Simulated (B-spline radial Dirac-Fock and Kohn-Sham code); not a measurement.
# Kohn-Sham estimates against Dirac-Fock for the levels of Bh³⁶⁺

System: bohrium as Bh³⁶⁺ in the configuration 1s2 2s2 2p6 3s2 3p6 3d10 4s2 4p6 4d10 4f14 5s2 5p6 5d3 (predicted ground configuration).

The density-functional columns are spherical, spin-unpolarised Dirac-Kohn-Sham results without Breit or QED terms: −ε is minus the orbital energy of the initial state and ΔSCF the difference of two total energies. The reference in the last column comes from multi-electron Dirac-Fock with separately optimised hole states, Breit and Lamb-shift corrections added in first order. All numbers are from a radial atomic solver, in eV; a selection of levels is shown. For the 1s level of heavy atoms much of the gap between ΔSCF and the reference is the Breit and QED part, -1274.1 eV here; for other levels the error of the functional can be larger.

| level | LDA −ε | LDA ΔSCF | Dirac-Fock |
| --- | --- | --- | --- |
| K | 170306.3 | 171339.1 | 170041.5 |
| L1 | 34789.9 | 35008.7 | 34983.1 |
| L2 | 33859.9 | 34150.0 | 33938.4 |
| L3 | 25477.6 | 25680.3 | 25655.0 |
| M1 | 10044.9 | 10122.7 | 10197.3 |
| M2 | 9597.7 | 9682.0 | 9715.1 |
| M3 | 7587.2 | 7656.9 | 7713.4 |
| M4 | 6884.3 | 6966.2 | 6982.8 |
| M5 | 6520.6 | 6598.2 | 6624.5 |
| N1 | 3588.3 | 3629.1 | 3685.2 |
| N2 | 3373.5 | 3414.9 | 3455.7 |
| N3 | 2801.1 | 2837.9 | 2882.4 |
| N4 | 2464.4 | 2502.1 | 2527.5 |
| N5 | 2366.4 | 2403.0 | 2429.3 |
| N6 | 1926.1 | 1965.3 | 1966.7 |
| N7 | 1897.2 | 1935.9 | 1938.7 |
| O1 | 1653.7 | 1677.6 | 1686.4 |
| O2 | 1556.4 | 1580.1 | 1577.2 |
| O3 | 1370.4 | 1391.6 | 1392.6 |
| O4,5 | 1202.3 | 1222.7 | 1219.6 |

Values without a named source are computed, but for edge energies of neutral atoms, which are taken from tables.
